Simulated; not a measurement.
Sg II, 105 electrons, occupied as [Rn] 5f14 6d3 7s2 (the NIST ground configuration).

Method: Dirac Kohn-Sham, PBEsol, spin-unpolarised, spherical densities, point nucleus; open shells are shared between the two j in proportion to 2j + 1; computed with a radial shooting solver on a logarithmic mesh with Libxc functionals.

Energy parts (eV):
part                       energy
total                 -1110728.94
kinetic                1519207.58
electron-nucleus      -3015187.81
Hartree                 402137.60
exchange-correlation    -16886.32

Orbitals (lengths in bohr, moments of r in powers of bohr):
1s1/2: occ. 2; eigenvalue (eV) -165898.2; <1/r> 165.7; <r^2> 0.0001688; small-component weight 1.81e-01
2s1/2: occ. 2; eigenvalue (eV) -32835.09; <1/r> 43.43; <r^2> 0.002428; small-component weight 4.39e-02
2p1/2: occ. 2; eigenvalue (eV) -31763.83; <1/r> 43.13; <r^2> 0.001611; small-component weight 4.40e-02
2p3/2: occ. 4; eigenvalue (eV) -23771.54; <1/r> 26.91; <r^2> 0.002765; small-component weight 3.45e-02
3s1/2: occ. 2; eigenvalue (eV) -8654.552; <1/r> 15.37; <r^2> 0.01592; small-component weight 1.53e-02
3p1/2: occ. 2; eigenvalue (eV) -8175.849; <1/r> 15.20; <r^2> 0.01409; small-component weight 1.53e-02
3p3/2: occ. 4; eigenvalue (eV) -6267.041; <1/r> 10.88; <r^2> 0.02009; small-component weight 1.25e-02
3d3/2: occ. 4; eigenvalue (eV) -5569.230; <1/r> 10.78; <r^2> 0.01480; small-component weight 1.24e-02
3d5/2: occ. 6; eigenvalue (eV) -5222.586; <1/r> 10.07; <r^2> 0.01634; small-component weight 1.17e-02
4s1/2: occ. 2; eigenvalue (eV) -2392.956; <1/r> 6.553; <r^2> 0.07203; small-component weight 5.86e-03
4p1/2: occ. 2; eigenvalue (eV) -2170.447; <1/r> 6.416; <r^2> 0.07068; small-component weight 5.75e-03
4p3/2: occ. 4; eigenvalue (eV) -1638.809; <1/r> 4.941; <r^2> 0.09551; small-component weight 4.66e-03
4d3/2: occ. 4; eigenvalue (eV) -1305.424; <1/r> 4.773; <r^2> 0.09169; small-component weight 4.44e-03
4d5/2: occ. 6; eigenvalue (eV) -1215.189; <1/r> 4.520; <r^2> 0.09896; small-component weight 4.20e-03
4f5/2: occ. 6; eigenvalue (eV) -776.1206; <1/r> 4.297; <r^2> 0.08681; small-component weight 3.85e-03
4f7/2: occ. 8; eigenvalue (eV) -750.2257; <1/r> 4.202; <r^2> 0.09007; small-component weight 3.76e-03
5s1/2: occ. 2; eigenvalue (eV) -587.2000; <1/r> 3.000; <r^2> 0.2858; small-component weight 2.13e-03
5p1/2: occ. 2; eigenvalue (eV) -492.6489; <1/r> 2.877; <r^2> 0.3014; small-component weight 2.02e-03
5p3/2: occ. 4; eigenvalue (eV) -347.4171; <1/r> 2.305; <r^2> 0.4069; small-component weight 1.58e-03
5d3/2: occ. 4; eigenvalue (eV) -213.5717; <1/r> 2.091; <r^2> 0.4753; small-component weight 1.35e-03
5d5/2: occ. 6; eigenvalue (eV) -192.5707; <1/r> 1.987; <r^2> 0.5159; small-component weight 1.26e-03
6s1/2: occ. 2; eigenvalue (eV) -99.7432; <1/r> 1.275; <r^2> 1.302; small-component weight 5.59e-04
6p1/2: occ. 2; eigenvalue (eV) -69.3565; <1/r> 1.150; <r^2> 1.563; small-component weight 4.66e-04
6p3/2: occ. 4; eigenvalue (eV) -44.0200; <1/r> 0.9031; <r^2> 2.329; small-component weight 3.12e-04
5f5/2: occ. 6; eigenvalue (eV) -40.3648; <1/r> 1.541; <r^2> 0.8623; small-component weight 8.01e-04
5f7/2: occ. 8; eigenvalue (eV) -36.6634; <1/r> 1.497; <r^2> 0.9136; small-component weight 7.64e-04
7s1/2: occ. 2; eigenvalue (eV) -14.3071; <1/r> 0.4562; <r^2> 8.655; small-component weight 8.11e-05
6d3/2: occ. 1.2; eigenvalue (eV) -12.8602; <1/r> 0.6196; <r^2> 5.010; small-component weight 1.45e-04
6d5/2: occ. 1.8; eigenvalue (eV) -11.2597; <1/r> 0.5747; <r^2> 5.782; small-component weight 1.24e-04

The highest occupied level is 6d5/2 at -11.260 eV. Summed over all electrons, <r^2> = 72.24 bohr^2, which gives a Langevin (diamagnetic) susceptibility term of -57.2 x 10^-6 cm^3/mol. The density falls to 0.001 e/bohr^3 at r = 4.44 bohr. For comparison, the ionisation energy in NIST's Atomic Spectra Database is 17.1 eV (semi-empirical). In exact Kohn-Sham theory the highest level is minus the ionisation energy, but local and semilocal functionals leave it too shallow, through self-interaction and a potential that decays too fast; potentials with the right tail come closer.

Beside tabulated values, note that spin-unpolarised runs miss the spin-polarisation part of the exchange energy of open shells.

Time and hardware: the run behind this needed 0.34 s on one thread (processor not recorded).
